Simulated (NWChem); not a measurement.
System: AlH$_{5}$SO$_{3}$; SMILES of its parts S.[OH][Al]([OH])[OH]

Input file for NWChem:

```
start job
memory heap 200 mb stack 900 mb global 1100 mb
geometry units angstroms noautoz
  Al    -0.119599    -0.573642    -0.029087
  O      1.196509    -0.722401     1.089471
  H      1.021322    -1.104124     1.963965
  O     -1.641917    -1.231082     0.447728
  H     -2.373204    -1.291339    -0.185489
  O      0.357280    -0.426777    -1.716683
  H      0.954468    -1.084094    -2.109340
  S     -0.155851     1.999342    -0.107420
  H      0.993154     1.826862     0.610280
  H      0.419832     1.460312    -1.249742
end
basis spherical
  Al library pcseg-2
  O library pcseg-2
  H library pcseg-2
  S library pcseg-2
end
dft
  xc pbe0
  iterations 150
  semidirect filesize 400000000
  mulliken
end
task dft energy
```

Geometry: optimised at PBE-D3(BJ)/def2-SVP.

Problem. Give the results of this calculation. (PBE0/pcseg-2.) Quantities: basis functions; energy (Ha); highest occupied level (eV); orbital gap (eV); dipole (D).

Solution. 
```yaml
number_of_basis_functions: 228
energy (Ha): -869.12
highest occupied level (eV): -8.36
orbital gap (eV): 8.10
dipole (D): 1.19
```
